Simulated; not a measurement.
All-electron atom: the uranium ion U49+ in [Kr] 4d7.

Calculated with a radial shooting solver on a logarithmic mesh with Libxc functionals: Dirac Kohn-Sham, PBE, spin-unpolarised, spherical densities, point nucleus; open shells are shared between the two j in proportion to 2j + 1.

Energy parts (eV):
| part | energy |
|---|---|
| total | -718788.62 |
| kinetic | 892111.38 |
| electron-nucleus | -1752207.81 |
| Hartree | 151629.02 |
| exchange-correlation | -10321.21 |

Orbitals (lengths in bohr, moments of r in powers of bohr; <r^-3> diverges for s and p1/2):
orbital  occ.  eigenvalue (eV)      <r^2>  <r^-3>       <r^4>  <1/r>  small-component weight
1s1/2       2        -118246.0  0.0002613       -   1.953e-07  123.1                1.28e-01
2s1/2       2        -24041.38   0.003850       -  0.00002649  31.10                3.01e-02
2p1/2       2        -23263.25   0.002655       -  0.00001518  30.97                3.02e-02
2p3/2       4        -19432.22   0.003819   35350  0.00002865  22.79                2.55e-02
3s1/2       2        -7816.242    0.02449       -   0.0009060  11.41                1.05e-02
3p1/2       2        -7470.902    0.02199       -   0.0007665  11.29                1.04e-02
3p3/2       4        -6569.518    0.02778    8993    0.001196  9.146                9.12e-03
3d3/2       4        -6035.550    0.02078    1595   0.0007482  9.024                8.95e-03
3d5/2       6        -5851.976    0.02230    1230   0.0008486  8.592                8.62e-03
4s1/2       2        -3494.754     0.1001       -     0.01402  5.307                4.46e-03
4p1/2       2        -3340.685    0.09800       -     0.01368  5.216                4.38e-03
4p3/2       4        -3054.303     0.1166    2958     0.01917  4.479                3.94e-03
4d3/2     2.8        -2818.107     0.1091   519.8     0.01745  4.353                3.77e-03
4d5/2     4.2        -2760.222     0.1141   394.7     0.01903  4.203                3.66e-03
5s1/2       0        -1961.452     0.3006       -      0.1210  2.963                2.31e-03
5p1/2       0        -1887.824     0.3036       -      0.1245  2.910                2.26e-03
5p3/2       0        -1767.744     0.3464    1268      0.1613  2.598                2.10e-03

The highest occupied level is 4d5/2 at -2760.2 eV. For comparison, the ionisation energy in NIST's Atomic Spectra Database is 2794 eV (theoretical). In exact Kohn-Sham theory the highest level is minus the ionisation energy; the functional's error, spin-orbit coupling or QED terms that a run lacks, the filling of open shells and the uncertainty of a tabulated value can all part the two. Summed over all electrons, <r^2> = 2.097 bohr^2, which gives a Langevin (diamagnetic) susceptibility term of -1.66 x 10^-6 cm^3/mol. The density falls to 0.001 e/bohr^3 at r = 0.88 bohr.

Beside tabulated values, note that spin-unpolarised runs miss the spin-polarisation part of the exchange energy of open shells.

The calculation behind this needed 0.11 s (wall time) on one thread (processor not recorded).
